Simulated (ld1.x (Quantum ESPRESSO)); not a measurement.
Transferability test, ultrasoft potential for W

- Element: W
- Generator: ld1.x (Quantum ESPRESSO) 7.5
- Type: ultrasoft
- Functional: PBE
- Relativity: scalar-relativistic
- Frozen core: [Kr] 4d10
- Valence charge: 28
- Reference configuration: 4f14 5s2 5p6 5d3 6s0 6p0 (charge +3)
- Partial waves: 5s (bound): rcut 1.55, rcutus 2.00 bohr; 6s (bound, empty): rcut 1.55, rcutus 2.00 bohr; 5p (bound): rcut 1.85, rcutus 2.00 bohr; 6p (bound, empty): rcut 1.85, rcutus 2.00 bohr; 5d (bound): rcut 2.00, rcutus 2.50 bohr; 5d channel at 0.45 Ry: rcut 2.00, rcutus 2.50 bohr; 4f (bound): rcut 0.55, rcutus 0.60 bohr; 4f channel at -3.4 Ry: rcut 0.55, rcutus 0.60 bohr
- Local potential: all-electron potential smoothed inside 1.10 bohr (lloc = -2)
- Core correction: none
- Augmentation charge: PSQ, inside the norm-conserving radii

Energies are relative to the spin-unpolarised reference configuration 4f14 5s2 5p6 5d3 6s0 6p0; without spin polarisation the order of configurations can differ from experiment. Not all tests gave a result: test run stopped at test 5 of 7 (negative rho).

Its overlap operator is not positive definite in a basis up to 400 Ry (lowest eigenvalue p -0.04), so the file is unfit for use: the generalised eigenproblem breaks down once the basis is large enough, and its test numbers describe a broken file.

```json
{"valence configuration": "4f14 5s2 5p6 5d4 6s2 6p0", "charge": "0", "ΔE all-electron (eV)": "-49.945", "error AE − PS (meV)": "+17"}
{"valence configuration": "4f14 5s2 5p6 5d4 6s1 6p0", "charge": "+1", "ΔE all-electron (eV)": "-41.061", "error AE − PS (meV)": "+16"}
{"valence configuration": "4f14 5s2 5p6 5d4 6s0 6p0", "charge": "+2", "ΔE all-electron (eV)": "-25.382", "error AE − PS (meV)": "+9.8"}
{"valence configuration": "4f14 5s2 5p6 5d4 6s0 6p1", "charge": "+1", "ΔE all-electron (eV)": "-35.608", "error AE − PS (meV)": "+10"}
```

The ghost test of this file was not conclusive.

Cost: the run behind this took 2.1 s (wall time) on one thread (processor not recorded).
